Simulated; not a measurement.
Stretching the Te1–H2 bond in hydrogen telluride (SMILES [TeH2]) (multiplicity 1 held, fragments rigid). Energies count from the point at 1.661 Å.
Geometry at that point (charge 0, multiplicity 1):
```xyz
3

Te     0.0001     0.0433     0.0016
H     -1.1804    -1.1248    -0.0390
H      1.1777    -1.1274    -0.0467
```

R- and RO- levels are restricted; in cc, def2 and unpolarised 6-31G sets they are followed outwards from rest. Unrestricted levels (U-) break spin symmetry where that is lower. Active spaces are followed from a long bond inwards. Levels need not reach the same state.

Frozen-core correlation. Filled d and f shells under p-block atoms count as core.

Codes used: the program. Values without a source in brackets are computed. In def2 rows elements past Kr take small-core potentials, without spin–orbit coupling.

```json
[
 {"level": "R-PBE/def2-TZVPP", "energy at R = 5.316 Å (kJ/mol)": "440.4"},
 {"level": "R-wB97X-V/def2-TZVPP", "energy at R = 5.316 Å (kJ/mol)": "630.7"},
 {"level": "R-MP2/def2-TZVPP", "energy at R = 5.316 Å (kJ/mol)": "362.6"},
 {"level": "U-MP2/def2-TZVPP", "energy at R = 5.316 Å (kJ/mol)": "___"},
 {"level": "U-CCSD(T)/def2-TZVPP", "energy at R = 5.316 Å (kJ/mol)": "302.8"},
 {"level": "R-CCSDT(Q)/def2-TZVPP", "energy at R = 5.316 Å (kJ/mol)": "301.5"},
 {"level": "FIC-NEVPT4(SD) on CASSCF(2,2)/def2-TZVPP", "energy at R = 5.316 Å (kJ/mol)": "300.1"},
 {"level": "FIC-MRCISD on CASSCF(2,2)/def2-TZVPP", "energy at R = 5.316 Å (kJ/mol)": "299.5"},
 {"level": "FIC-MRCISD+Q on CASSCF(2,2)/def2-TZVPP", "energy at R = 5.316 Å (kJ/mol)": "303.2"}
]
```

Task: What belongs in the gaps?

Result: 
- U-MP2/def2-TZVPP, energy at R = 5.316 Å (kJ/mol): 292.4

Doubts at one or more of the structures used: a restricted determinant that unrestricted orbitals would lower (R-PBE/def2-TZVPP, R-wB97X-V/def2-TZVPP, R-MP2/def2-TZVPP, R-CCSDT(Q)/def2-TZVPP); a spin-contaminated determinant (U-MP2/def2-TZVPP, U-CCSD(T)/def2-TZVPP); other coupled-cluster roots lie near (R-CCSDT(Q)/def2-TZVPP); T1 above 0.05 (R-CCSDT(Q)/def2-TZVPP).
